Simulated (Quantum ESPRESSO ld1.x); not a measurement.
Species: a nucleus of charge 97.1 with 96 electrons. Configuration: [Rn] 5f9 7s1. All-electron calculation, scalar-relativistic Kohn-Sham, LDA (Slater exchange, Perdew-Zunger correlation), spin-polarised, spherical densities, point nucleus; open shells are filled with parallel spins first. Program: ld1.x of Quantum ESPRESSO 7.5.

Normalised radial functions P(r) = r R(r), r in bohr:

```
   r/bohr * 5f up (the largest magnitude, 0.937, reaches the edge; | marks zero)
0.0009724                             *
 0.001571                             *
  0.00254                             *
 0.004072                             *
  0.00658                             *
  0.01055                             *
  0.01705                             *
  0.02733                             *
  0.04417                             |*
  0.07138                             |  *
   0.1144                             |       *
   0.1849                             |             *
   0.2965                             |         *
   0.4792                   *         |
   0.7682  *                          |
    1.241     *                       |
    2.006                 *           |
    3.216                         *   |
    5.198                            *|
    8.333                             *
```

5f up: eigenvalue -12.591 eV, 1 radial node at r = 0.392 bohr, <r> = 1.21 bohr, 90 % of the charge inside 1.97 bohr.

Time and hardware: the calculation behind this took 2.5 s of wall time on one thread (processor not recorded).
